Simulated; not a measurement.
`C=[C]([GaH2])[GaH][F]` + H₂O → `[OH][GaH][F]` + `C=[CH][GaH2]` at 700 K and 1 bar (formal hydrolysis of a Ga–C bond).

Calculated with an electronic-structure code (gas phase, PBE0-D4/def2-TZVP geometries, no zero-point term in ΔE). CCSD(T)/CBS is the MP2 limit (def2-TZVPP, def2-QZVPP) plus CCSD(T) − MP2 in def2-TZVPP, frozen cores. This one scheme is used for every species. For Ga outer-core shells are correlated without core-valence functions, which leaves a few kJ/mol of doubt a bond. Scalar relativity is left out up to krypton. One conformer a species, not always the lowest.

```json
{"species": "`C=[C]([GaH2])[GaH][F]`", "CCSD(T)/CBS energy (Eh)": "-4026.78419", "H − E (kJ/mol)": "227.9", "S (J/(mol·K))": "516.7"}
{"species": "H₂O", "CCSD(T)/CBS energy (Eh)": "-76.37941", "H − E (kJ/mol)": "80.5", "S (J/(mol·K))": "218.4"}
{"species": "`[OH][GaH][F]`", "CCSD(T)/CBS energy (Eh)": "-2100.17635", "H − E (kJ/mol)": "104.9", "S (J/(mol·K))": "355.2"}
{"species": "`C=[CH][GaH2]`", "CCSD(T)/CBS energy (Eh)": "-2003.00582", "H − E (kJ/mol)": "201.1", "S (J/(mol·K))": "382.4"}
```

H − E and S are ideal-gas, rigid-rotor, harmonic terms from PBE0-D4/def2-TZVP, for one conformer and one mirror image of each species. 1 Eh = 2625.50 kJ/mol, R = 8.31446 J/(mol·K).

Task: By hand: ΔE, ΔH, ΔS and ΔG.

Result: ΔE = (-2100.17635) + (-2003.00582) − (-4026.78419) − (-76.37941) = -0.01857 Eh = -48.8 kJ/mol. Δ(H − E) = 104.9 + 201.1 − 227.9 − 80.5 = -2.4, so ΔH = -51.2 kJ/mol. ΔS = 355.2 + 382.4 − 516.7 − 218.4 = 2.5 J/(mol·K). ΔG = -51.2 − 700 × (2.5)/1000 = -53.0 kJ/mol.

Task: By hand: the equilibrium constant, and the temperature at which ΔG would vanish if ΔH and ΔS stayed fixed.

Result: log₁₀ K = −ΔG/(RT ln 10) = 4.0. ΔH and −TΔS have one sign here, so there is no such temperature. One of them is within its doubt of zero, so this could turn.

The number of gas molecules stays the same, so ΔS is small and ΔH decides. A doubt of 5 kJ/mol in ΔE shifts log₁₀ K by 0.4 here. Other conformers and mirror images would add mixing entropy, several J/(mol·K) or more a flexible species. Modes under 60 cm⁻¹, often nearly free rotors, make the harmonic entropy too high. These are equilibria of isolated gas molecules and say nothing of rates. Largest T1 diagnostic: 0.015 (customary marks: 0.02 for closed shells, 0.045 for open ones).

Wall times of runs on species here (3 to 10 atoms): CCSD(T)/def2-QZVPP single point, 1.4 s on 2 threads; MP2/def2-QZVPP single point (3 runs), 9 to 12 s each on 2 to 4 threads, plus one NVIDIA H100 GPU for one of the runs; CCSD(T)/def2-TZVPP single point (4 runs), 0.3 to 27 s each on 2 to 4 threads, plus one NVIDIA H100 GPU for one of the runs; PBE0-D4/def2-TZVP vibrational analysis (4 runs), 0.8 to 59 s each on 2 to 4 threads, plus one NVIDIA H100 GPU for one of the runs. They ran on AMD EPYC 7R13 or Arm Neoverse V2 (where recorded). Some hosts and some GPUs were shared with other jobs. The program was a development build.
